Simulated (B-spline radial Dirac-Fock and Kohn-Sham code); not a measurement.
## Rn¹⁹⁺: eigenvalues, ΔSCF and the reference

System: radon as Rn¹⁹⁺, configuration 1s2 2s2 2p6 3s2 3p6 3d10 4s2 4p6 4d10 4f14 5s2 5p5.

The density-functional columns are spherical, spin-unpolarised Dirac-Kohn-Sham results without Breit or QED terms: −ε is minus the orbital energy of the initial state and ΔSCF the difference of two total energies. The reference in the last column comes from multi-electron Dirac-Fock with separately optimised hole states, Breit and Lamb-shift corrections added in first order. All numbers are from a radial finite-basis atomic code, in eV; a selection of levels is shown. The Kohn-Sham columns are given as differences from the reference. For the 1s level of heavy atoms much of the gap between ΔSCF and the reference is the Breit and QED part, -582.0 eV here; for other levels the error of the functional can be larger.

```csv
level,LDA −ε − DF,LDA ΔSCF − DF,Dirac-Fock
K (1s),-128.5,+573.6,98841.3
L1 (2s),-189.0,-47.5,18501.6
L2 (2p1/2),-126.2,+55.1,17777.6
L3 (2p3/2),-154.8,-6.6,15058.0
M1 (3s),-114.4,-65.2,4920.2
M2 (3p1/2),-92.5,-39.9,4595.5
M3 (3p3/2),-92.8,-45.7,3973.5
M4 (3d3/2),-68.8,-13.7,3452.8
M5 (3d5/2),-71.1,-17.9,3324.5
N1 (4s),-68.1,-41.5,1524.5
N2 (4p1/2),-58.2,-31.6,1380.4
N4 (4d3/2),-42.7,-17.7,988.2
N5 (4d5/2),-42.7,-18.1,958.4
N6 (4f5/2),-24.0,+0.9,653.4
N7 (4f7/2),-24.4,+0.3,646.4
O1 (5s),-17.7,-2.2,601.9
"O2,3 (5p)",-11.4,+2.9,515.7
```

Values without a named source are computed, but for edge energies of neutral atoms, which are taken from tables.
